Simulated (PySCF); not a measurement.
Bonds: Al1-C2, Al1-C6, Al1-N10, Al1-N16, N10-C11, N10-C12, C12-N13, C12-N16, N13-C14, N13-C15, N16-C17. C2 carries H3, H4, H5; C6 carries H7, H8, H9; C11 carries H18, H19, H20; C14 carries H21, H22, H23; C15 carries H24, H25, H26; C17 carries H27, H28, H29.

Theoretical values (PySCF 2.14): shieldings: GIAO B3LYP/pcSseg-1 (pcSseg-2 on Al), geometry from PBE0-D3(BJ)/def2-SVP. A single conformation, one averaged value for each set of equivalent atoms, in vacuum, no relativistic terms.

Referencing at the same level of theory: 13C (σ = 179.24 ppm), 1H (σ = 31.38 ppm) vs TMS; 27Al (σ = 571.15 ppm) vs [Al(H2O)6]3+; NH3 for 15N (σ = 263.54 ppm).

```csv
atoms,nucleus,count,δ (ppm)
C11/C17,13C,2,34.3
Al1,27Al,1,179.6
H21/H22/H23/H24/H25/H26,1H,6,2.80
C2/C6,13C,2,-13.8
H18/H19/H20/H27/H28/H29,1H,6,?
N13,15N,1,77.7
H3/H4/H5/H7/H8/H9,1H,6,?
N10/N16,15N,2,129.7
C12,13C,1,?
C14/C15,13C,2,39.0
```

Task: Estimate the values marked ?.

Result: 
- C12: 176.5 ppm, carbon bonded to 3 N
- H18/H19/H20/H27/H28/H29: 2.62 ppm, hydrogen on a carbon bonded to N
- H3/H4/H5/H7/H8/H9: -0.79 ppm, hydrogen on a carbon bonded to Al

Shifts are as computed, not scaled to solution data. Of 1313 compounds with measured shifts, 239 miss one by over three times the rms of a fit or turn the order of signals round; such compounds aren't used in these exercises. Experimental scales use liquid or dissolved standards, which lie at an offset from isolated NH3 (liquid NH3: subtract about 20 ppm).

Time and hardware: the B3LYP/pcSseg-1 Al:pcSseg-2 NMR shielding run behind this (29 atoms in its input) took 38 s on 2 threads of Intel Xeon 6975P-C, with a peak memory of 2.4 GiB. The host was shared with other jobs, which can slow a run.
